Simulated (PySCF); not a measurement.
Choosing a molecule for a target property.

All species are isolated and taken at one optimised geometry (atoms past krypton carry core potentials, spin–orbit coupling is left out). Electronic properties by PySCF.

The conformers computed, where there is a choice (atom-mapped SMILES and torsion angles):
- `[OH:1][CH2:2][CH2:3][SiH3:4]`: O1–C2–C3–Si4 -46°, H–O1–C2–C3 -61°
- `[F:1][CH:2]([F:3])[CH2:4][c:5]1[cH:6][cH:7][cH:8][cH:9][cH:10]1`: F1–C2–C4–C5 66°, C2–C4–C5–C6 106°
- `[CH3:1][CH2:2][NH+:3]1[BH2-:4][NH2+:5][BH2-:6]1`: C1–C2–N3–B4 -176°

Question: Wanted: vertical ionisation energy below 8 eV (ΔSCF CAM-B3LYP/def2-SVPD) and smallest rotational constant below 2.4 GHz (PBE0-D3(BJ)/def2-SVP), at PBE0-D3(BJ)/def2-SVP geometries. Which candidate meets both?
A. `FC(F)Cc1ccccc1`
B. `CC[NH+]1[BH2-][NH2+][BH2-]1`
C. `c1occ2c1cccc2`
D. `OCC[SiH3]`

Answer: C. Computed values:
```csv
species,vertical ionisation energy,smallest rotational constant
c1occ2c1cccc2,7.63 eV,1.144 GHz
FC(F)Cc1ccccc1,9.25 eV,0.640 GHz
CC[NH+]1[BH2-][NH2+][BH2-]1,9.99 eV,1.862 GHz
OCC[SiH3],10.53 eV,2.878 GHz
```

Question: Wanted: lowest triplet excitation (Tamm–Dancoff) between 4.5 eV and 6.9 eV (TDA CAM-B3LYP/def2-SVPD) and dipole moment below 2.1 D (CAM-B3LYP/def2-SVPD), at PBE0-D3(BJ)/def2-SVP geometries. Which candidate meets both?
A. `N#[C][Ag]<-[P](F)(F)F`
B. `CC[NH+]1[BH2-][NH2+][BH2-]1`
C. `OCC[SiH3]`
D. `c1(CC(F)F)ccccc1`
E. `c1ccc2cocc2c1`

Answer: C. Computed values:
```csv
species,lowest triplet excitation (Tamm–Dancoff),dipole moment
c1ccc2cocc2c1,2.35 eV,0.41 D
c1(CC(F)F)ccccc1,4.06 eV,2.23 D
N#[C][Ag]<-[P](F)(F)F,4.99 eV,7.87 D
OCC[SiH3],6.76 eV,1.99 D
CC[NH+]1[BH2-][NH2+][BH2-]1,7.04 eV,0.15 D
```

Question: Wanted: electronic spatial extent ⟨r²⟩ about the centre of nuclear charge between 600 bohr² and 1300 bohr² (CAM-B3LYP/def2-SVPD) and HOMO energy below -8 eV (CAM-B3LYP/def2-SVPD), at PBE0-D3(BJ)/def2-SVP geometries. Which candidate meets both?
A. `c1occ2c1cccc2`
B. `CC[NH+]1[BH2-][NH2+][BH2-]1`
C. `OCC[SiH3]`
D. `FC(F)Cc1ccccc1`

Answer: B. Computed values:
| species | electronic spatial extent ⟨r²⟩ about the centre of nuclear charge | HOMO energy |
| --- | --- | --- |
| OCC[SiH3] | 478 bohr² | -9.57 eV |
| CC[NH+]1[BH2-][NH2+][BH2-]1 | 728 bohr² | -9.24 eV |
| c1occ2c1cccc2 | 998 bohr² | -6.94 eV |
| FC(F)Cc1ccccc1 | 1678 bohr² | -8.58 eV |

Question: Wanted: lowest singlet excitation above 7.2 eV (TDDFT CAM-B3LYP/def2-SVPD) and static isotropic polarisability below 80 au (CAM-B3LYP/def2-SVPD), at PBE0-D3(BJ)/def2-SVP geometries. Which candidate meets both?
A. `OCC[SiH3]`
B. `FC(F)Cc1ccccc1`
C. `CC[NH+]1[BH2-][NH2+][BH2-]1`
D. `c1occ2c1cccc2`

Answer: C. Computed values:
```
                    species  lowest singlet excitation  static isotropic polarisability
              c1occ2c1cccc2                    4.00 eV                          94.6 au
             FC(F)Cc1ccccc1                    5.42 eV                          92.9 au
                  OCC[SiH3]                    7.06 eV                          59.0 au
CC[NH+]1[BH2-][NH2+][BH2-]1                    7.27 eV                          71.9 au
```

Wall time of the runs: PBE0-D3(BJ)/def2-SVP geometry optimisation (4 runs, 12 to 18 atoms), 14 s to 2.9 min each; TDDFT CAM-B3LYP/def2-SVPD (5 runs, 7 to 18 atoms), 84 s to 4.7 min each. They ran on one thread (processor not recorded). This isn't a like-for-like benchmark.
